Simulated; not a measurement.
Br4+, configuration [Ar] 3d10 4s2 4p1. All-electron calculation, Dirac Kohn-Sham, PBE, spin-unpolarised, spherical densities, point nucleus; open shells fill j = l - 1/2 first. Program: a radial shooting solver on a logarithmic mesh with Libxc functionals.

Normalised radial functions P(r) = r R(r) (large component), r in bohr:

```
   r/bohr * 3p1/2, o 3p3/2, + 4p3/2 (the largest magnitude, 1.45, reaches the edge; | marks zero, & curves that meet)
 0.004668                             &
 0.005348                             &
 0.006078                             &
 0.006908                             &*
 0.007914                             +&
 0.008995                             +&
  0.01022                             +&
  0.01171                             +&
  0.01331                             +&
  0.01525                             |+&
  0.01733                             |+&
   0.0197                             |+ &
  0.02257                             |+ &
  0.02565                             |+  &
  0.02916                             | +  &
   0.0334                             | +   &
  0.03796                             | +    &
  0.04315                             |  +    &
  0.04943                             |  +     o*
  0.05618                             |   +      &
  0.06437                             |   +       &
  0.07316                             |    +       &
  0.08315                             |    +        &
  0.09526                             |    +        o*
   0.1083                             |    +        &
   0.1231                             |    +       &
    0.141                             |   +      *o
   0.1602                             |  +    *o
   0.1836                             |+  *o
   0.2086                            *&
   0.2371                       *o  + |
   0.2717                 *o      +   |
   0.3088           *o          +     |
   0.3509       *o             +      |
   0.4021   *o                +       |
    0.457  &                  +       |
   0.5194  &                    +     |
    0.595    &                    +   |
   0.6763       o*                   +|
   0.7748           o*                |  +
   0.8806               o*            |      +
    1.001                   o*        |         +
    1.147                       &     |            +
    1.303                         &   |              +
    1.481                           & |               +
    1.697                            &|               +
    1.929                             &             +
    2.192                             &           +
    2.511                             &        +
    2.854                             &     +
     3.27                             &   +
    3.717                             & +
    4.224                             &+
     4.84                             &
    5.501                             &
```

3p1/2: eigenvalue -231.94 eV, 1 radial node at r = 0.204 bohr, <r> = 0.556 bohr, 90 % of the charge inside 0.849 bohr. 3p3/2: eigenvalue -225.09 eV, 1 radial node at r = 0.208 bohr, <r> = 0.566 bohr, 90 % of the charge inside 0.865 bohr. 4p3/2 (empty): eigenvalue -51.957 eV, 2 radial nodes at r = 0.202, 0.699 bohr, <r> = 1.70 bohr, 90 % of the charge inside 2.49 bohr.

Run time: the run behind this took 0.11 s of wall time on one thread (processor not recorded).
